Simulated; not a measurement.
Values are calculated unless marked as measured or tabulated.
Exchange energies: the exact (Fock) value of the Kohn-Sham orbitals and density-functional approximations, as 100 (|E| - |E exact|)/|E exact|, negative where the magnitude is too small. Species: Ge14+ [Ar]; Xe [Xe]; Eu [Xe] 4f7 6s2. Code: a radial shooting solver on a logarithmic mesh with Libxc functionals. Model: non-relativistic Kohn-Sham, exchange-only LDA, spin-polarised, spherical densities, point nucleus. Every spin shell is full or empty, so the densities are truly spherical. Functionals are evaluated on that one density, not self-consistently.

| functional | Ge14+ | Xe | Eu |
|---|---|---|---|
| exact (hartree) | -63.0786 | -178.876 | -230.132 |
| LDA | -6.83 | -4.71 | -4.19 |
| B88 | +0.09 | +0.01 | +0.20 |
| PBEsol | -3.02 | -2.22 | -1.88 |
| RPBE | -0.04 | -0.26 | -0.08 |
| AM05 | -6.05 | -4.41 | -3.93 |
| SOGGA | -3.05 | -2.23 | -1.89 |
| SCAN | +0.30 | +0.15 | +0.22 |
| r2SCAN | -0.01 | -0.13 | -0.04 |

Timing: 3 timed runs behind this took 0.16 to 0.36 s of wall time each, on one thread (processor not recorded).
